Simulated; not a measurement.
A search over several starts for the lowest SCF solution of ZnC₂N₂⁺, that is Zn(CN)2 with one electron fewer at the given spin, in a small basis.

```yaml
crystal:
  periodic: [false, false, false]
  atoms:
    - {symbol: Zn, position_ang: [0.002369, 0.002917, -0.000018]}
    - {symbol: C, position_ang: [0.004199, 0.011413, 1.890063]}
    - {symbol: N, position_ang: [-0.000596, 0.015447, 3.050969]}
    - {symbol: C, position_ang: [-0.001089, -0.009290, -1.890076]}
    - {symbol: N, position_ang: [-0.004883, -0.020487, -3.050939]}
basis:
  gaussian: {orbitals: def2-SVP}
total_charge: 1
magnetization: {spin_polarized: true, initial_magnetization: 1}
hamiltonian: {xc: pbe0, dispersion: d4}
output: {orbitals: {seedname: orbitals}}
```

```sh
$ dft run in.yaml --threads 4 --pin off --events-out ev --progress --plain --max-ram 3916MiB
```

Output, abridged:

```
Functional definition: PBE0
872 factors; integrals over basis functions are off by at most 9.6e-4 eV
mean field evaluation 1: about -53404.9203 eV, gradient 8.7e1 eV
mean field evaluation 2: about -53162.7663 eV, gradient 1.9e2 eV
mean field evaluation 4: about -53434.2667 eV, gradient 2.2e1 eV
mean field evaluation 8: about -53436.2255 eV, gradient 3.3e0 eV
mean field evaluation 16: about -53436.5362 eV, gradient 8.4e-2 eV
mean field evaluation 32: about -53436.8904 eV, gradient 4.0e-2 eV
mean field evaluation 64: about -53436.8925 eV, gradient 2.3e-4 eV
mean field evaluation 96: about -53436.8449 eV, gradient 2.3e0 eV
mean field evaluation 128: about -53436.8900 eV, gradient 2.1e-5 eV
mean field evaluation 160: about -53436.8856 eV, gradient 8.8e-1 eV
mean field -53436.89251146 eV, -1963.7695789695 hartree, gradient 2.6e-6 eV, S^2 0.766511; 6 other end points of the search recorded, 0 dependent functions left out
reference -53436.89254219 eV, -1963.7695800987 hartree; 28, 27 occupied and 59, 60 virtual orbitals, 872 factors
Total energy: -53436.96387117 eV, -1963.7722013906 hartree
```

Hardware: 4 threads of Arm Neoverse V1 on a shared host. Wall time 51 s.
